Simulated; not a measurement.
Gas-phase electronic energies from the program, PBE0-D4/def2-TZVP geometries. CCSD(T)/CBS adds triple-zeta CCSD(T) − MP2 to the extrapolated MP2 energy (def2 sets, frozen cores). This one scheme is used for every species. DFT in def2-TZVPP.

Reaction (hydrogenolysis of a C–Al bond): `B[C]1([AlH2])CC1` + H₂ → `BC1CC1` + `[AlH3]`

`B[C]1([AlH2])CC1`:

Z-matrix (Å, degrees):
```
C
Al 1 1.934
C 1 1.570 2 115.1
B 1 1.525 2 122.8 3 135.5
C 1 1.536 2 118.1 3 -63.3
H 2 1.594 1 117.4 3 38.9
H 2 1.587 1 122.0 3 -140.9
H 3 1.084 1 116.9 2 142.5
H 3 1.085 1 116.6 2 2.1
H 4 1.205 1 119.5 2 173.6
H 4 1.200 1 122.2 2 -8.7
H 5 1.085 1 116.9 2 -6.7
H 5 1.084 1 116.5 2 -147.6
```

H₂:

Cartesian coordinates in Å:
```
H -0.034 -0.178 0.326
H 0.034 0.178 -0.326
```

`BC1CC1`:

```xyz
11

B     1.039   -0.233   -1.205
C     0.500   -0.308    0.212
C    -0.369    0.858    0.698
C    -1.017   -0.424    0.394
H     0.369    0.298   -2.049
H     2.107   -0.682   -1.510
H     1.079   -0.785    0.996
H    -0.512    1.687    0.016
H    -0.236    1.139    1.735
H    -1.343   -1.047    1.216
H    -1.618   -0.502   -0.503
```

`[AlH3]`:

```xyz
4

Al    0.000    0.000    0.000
H    -0.631   -1.224    0.787
H    -0.547    0.386   -1.437
H     1.179    0.838    0.650
```

Q: Is it downhill or uphill in electronic energy at CCSD(T)/CBS, and by how much? (Estimate.)

A: the program gave: Downhill: ΔE = -12.7 kJ/mol.

Q: What do these levels give: PBE-D4, r2SCAN-D4, PBE0-D4, ωB97X-V, MP2/def2-QZVPP, SCS-MP2/def2-QZVPP? (Best estimate.)

A: Computed: PBE-D4 -11.8, r2SCAN-D4 -13.1, PBE0-D4 -16.8, ωB97X-V -21.4, MP2/def2-QZVPP -4.9, SCS-MP2/def2-QZVPP -14.2 kJ/mol.

Largest T1 diagnostic among the species: 0.010.

In def2-TZVPP, CCSD(T) changes the Hartree–Fock value by +33.6 kJ/mol (the triples alone add +7.1 kJ/mol) and MP2 changes it by +42.6 kJ/mol. From PBE to PBE0 (25 % exact exchange), in def2-TZVPP and without D4, ΔE moves by −4.2 kJ/mol.

Wall-clock times of runs on species here (2 to 13 atoms): PBE-D4/def2-TZVPP single point (4 runs), 0.1 to 3.2 s each on 2 to 4 threads; r2SCAN-D4/def2-TZVPP single point (4 runs), 0.2 to 6 s each on 2 to 4 threads; PBE0-D4/def2-TZVP vibrational analysis (3 runs), 0.15 s to 2.6 min each on 2 threads; CCSD(T)/def2-TZVPP single point (4 runs), 0.1 s to 2.6 min each on 2 to 4 threads. The processor was Arm Neoverse V1 (where recorded). Some hosts were shared, so the times are rough. The program was a development build.
